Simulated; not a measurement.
Consider the cleavage of the B–B bond: `CBBC` + HI → `CBI` + `BC`.

Gas-phase electronic energies from the program, PBE0-D4/def2-TZVP geometries. CCSD(T)/CBS adds triple-zeta CCSD(T) − MP2 to the extrapolated MP2 energy (def2 sets, frozen cores). This one scheme is used for every species. Functionals use def2-TZVPP. Elements past krypton have def2 core potentials. For I outer-core shells are correlated without core-valence functions, which leaves a few kJ/mol of doubt a bond. Each species was taken in one conformer, which may not be the lowest.

`CBBC`:

```xyz
12

C    -1.907   -0.425   -0.314
B    -0.400   -0.740   -0.591
B     0.867    0.308   -0.458
C     1.672    0.642    0.841
H    -2.169    0.629   -0.212
H    -2.578   -0.900   -1.035
H    -2.133   -0.912    0.647
H    -0.144   -1.877   -0.913
H     1.200    0.901   -1.458
H     1.337    1.648    1.139
H     1.510   -0.020    1.693
H     2.746    0.745    0.659
```

HI:

Cartesian coordinates in Å:
```
I 0.465 0.471 -0.459
H -0.465 -0.471 0.459
```

`CBI`:

```xyz
7

C    -0.210   -0.131    0.712
B     0.055    0.062   -0.798
I     1.864    0.897   -1.532
H     0.599    0.169    1.377
H    -1.118    0.423    0.982
H    -0.458   -1.184    0.900
H    -0.732   -0.237   -1.641
```

`BC`:

```xyz
7

B     0.745    0.225    0.408
C    -0.598   -0.101   -0.290
H     1.644    0.741   -0.196
H     0.940   -0.090    1.548
H    -0.844    0.531   -1.145
H    -0.431   -1.113   -0.703
H    -1.457   -0.193    0.377
```

CCSD(T)/CBS gives -0.97 eV.

Task: Another level gave -1.04 eV. Which?
A. CCSD(T)/def2-TZVPP
B. B97M-V/def2-TZVPP
C. r2SCAN-D4/def2-TZVPP
D. SCS-MP2/def2-TZVPP

Result: D. SCS-MP2/def2-TZVPP -1.04, r2SCAN-D4 -0.89, CCSD(T)/def2-TZVPP -0.95, B97M-V -0.79 eV.

Largest T1 diagnostic among the species: 0.011.

From PBE to PBE0 (25 % exact exchange), in def2-TZVPP and without D4, ΔE moves by −0.04 eV. At CCSD(T), def2-SVP lies +0.04 eV from the extrapolated value and def2-TZVPP +0.02 eV. Leaving LDA and LC-ωPBE aside and taking each functional with its dispersion term where it has one, the values, not all of them listed here, spread over 0.18 eV, from PBE-QIDH to B97M-V. LDA lies +0.04 eV from PBE without D4.

CCSD(T)/CBS has its own doubt, a few kJ/mol and more with outer-core shells, so smaller differences from it don't rank the levels.

Wall-clock times of runs on species here (2 to 12 atoms): CCSD(T)/def2-SVP single point (4 runs), 0.35 to 4.2 s each; PBE0-D4/def2-TZVPP single point (4 runs), 0.35 to 3.1 s each; LC-wPBE/def2-TZVPP single point (2 runs), 1.5 to 3.1 s each; B97M-V/def2-TZVPP single point (4 runs), 0.9 to 11 s each; CCSD(T)/def2-TZVPP single point (4 runs), 0.8 s to 7 min each; PBE0-D4/def2-TZVP vibrational analysis (4 runs), 3.6 s to 2.8 min each. They ran on 2 threads of Arm Neoverse V1 (where recorded). Some hosts were shared, so the times are rough. The program was a development build.
